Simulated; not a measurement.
`N#CC(F)Br` + `OCF` → `N#COCF` + `FCBr`  (substitution at a C–C bond)

Isolated molecules relaxed with PBE0-D4/def2-TZVP; ΔE leaves out vibrations. CBS: MP2 limit from def2 TZ/QZ plus the TZ coupled-cluster correction, frozen cores. This one scheme is used for every species. DFT in def2-TZVPP. B3LYP here is the variant with VWN-RPA as its local correlation; programs differ in this. For Br outer-core shells are correlated without core-valence functions, which leaves a few kJ/mol of doubt a bond. Scalar relativity is left out up to krypton. Each species was taken in one conformer, which may not be the lowest.

`N#CC(F)Br`:

Cartesian coordinates in Å:
```
N 0.188 2.141 0.379
C 0.078 1.008 0.229
C -0.036 -0.435 0.070
F -1.272 -0.853 0.419
Br 0.334 -0.910 -1.772
H 0.708 -0.952 0.675
```

`OCF`:

```xyz
6

O    -0.922    0.532    0.194
C     0.280   -0.124    0.161
F     1.128    0.441   -0.771
H    -1.410    0.342   -0.612
H     0.183   -1.181   -0.114
H     0.741   -0.010    1.143
```

`N#COCF`:

Cartesian coordinates in Å:
```
N 2.235 0.308 1.077
C 1.273 0.531 0.481
O 0.221 0.824 -0.203
C -0.721 -0.226 -0.367
F -1.409 -0.400 0.780
H -1.394 0.118 -1.150
H -0.204 -1.155 -0.618
```

`FCBr`:

```xyz
5

F    -1.258    0.043    0.555
C     0.035   -0.026    0.166
Br    0.186    0.225   -1.746
H     0.604    0.773    0.636
H     0.433   -1.014    0.388
```

CCSD(T)/CBS gives +53.6 kJ/mol.

Problem. Another level gave +44.0 kJ/mol. Which?
A. HF/def2-TZVPP
B. MP2/def2-TZVPP
C. CCSD(T)/def2-TZVPP
D. B3LYP-D4/def2-TZVPP

Solution. D. B3LYP-D4 44.0, CCSD(T)/def2-TZVPP 51.3, MP2/def2-TZVPP 56.1, HF/def2-TZVPP 35.4 kJ/mol.

Largest T1 diagnostic among the species: 0.014.

In def2-TZVPP, CCSD(T) changes the Hartree–Fock value by +15.9 kJ/mol (the triples alone add +0.7 kJ/mol) and MP2 changes it by +20.7 kJ/mol.

CCSD(T)/CBS has its own doubt, a few kJ/mol and more with outer-core shells, so smaller differences from it don't rank the levels.

Wall-clock times of runs on species here (5 to 7 atoms): PBE0-D4/def2-TZVPP single point (4 runs), 0.85 to 3.7 s each on 2 threads; B3LYP-D4/def2-TZVPP single point (4 runs), 1.1 to 5 s each on 2 threads; CCSD(T)/def2-TZVPP single point (4 runs), 4.7 s to 2.2 min each on 2 threads, plus one NVIDIA H100 GPU for one of the runs; PBE0-D4/def2-TZVP relaxation (4 runs), 6.5 to 37 s each on 2 threads; PBE0-D4/def2-TZVP vibrational analysis (3 runs), 14 s to 2.1 min each on 2 threads. They ran on AMD EPYC 7R13 or Arm Neoverse V1 (where recorded). Some hosts and some GPUs were shared, and the program was a development build.
